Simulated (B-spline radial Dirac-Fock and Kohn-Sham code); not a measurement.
**Electron momentum distribution of At¹⁸⁺: Compton profiles**

System: the At¹⁸⁺ ion, configuration [Kr] 4d10 4f14 5s2 5p5.

The computed values come from a radial B-spline solver: the impulse approximation on configuration-average Dirac-Fock orbitals. pz is in atomic units of momentum; subshell profiles are per electron, for a selection of subshells; open shells are spread over both j values by their weights.

```
  pz   J total   J 3s1/2   J 3p1/2   J 5p3/2
   0     4.453    0.0655    0.0383     0.180
0.21     4.443    0.0654    0.0383     0.180
0.29     4.434    0.0653    0.0383     0.180
0.42     4.414    0.0652    0.0383     0.180
 0.6     4.374    0.0650    0.0383     0.179
0.86     4.290    0.0644    0.0383     0.176
 1.2     4.136    0.0635    0.0382     0.166
 1.8     3.778    0.0612    0.0382     0.130
 2.5     3.335    0.0574    0.0381    0.0756
 3.6     2.822    0.0500    0.0377    0.0232
 5.2     2.279    0.0375    0.0361    0.0153
 7.5     1.501    0.0213    0.0313   0.00677
  11    0.8171   0.00799    0.0202   0.00151
  15    0.4749   0.00506   0.00915   0.00118
  22    0.2170   0.00423   0.00197  0.000193
  32   0.08942   0.00121   0.00140  9.74e-05
  45   0.03614  0.000196  0.000904  5.36e-05
  65   0.01289  0.000152  0.000275  1.17e-05
  93  0.004508  8.38e-05  5.66e-05  1.63e-06
```

J(0) = 4.453. The 5p3/2 subshell gives the largest part, 13 %.

Mean momentum ⟨p⟩ by subshell (a.u.): 1s1/2 96.3, 2s1/2 34.3, 2p1/2 44.8, 2p3/2 37.7, 3s1/2 17.2, 3p1/2 20.5, 3p3/2 18.4, 3d3/2 22.1, 3d5/2 21.4, 4s1/2 9.09, 4p1/2 10.2, 4p3/2 9.32, 4d3/2 10.4, 4d5/2 10.1, 4f5/2 10.9, 4f7/2 10.8, 5s1/2 4.67, 5p1/2 5.08, 5p3/2 4.74.
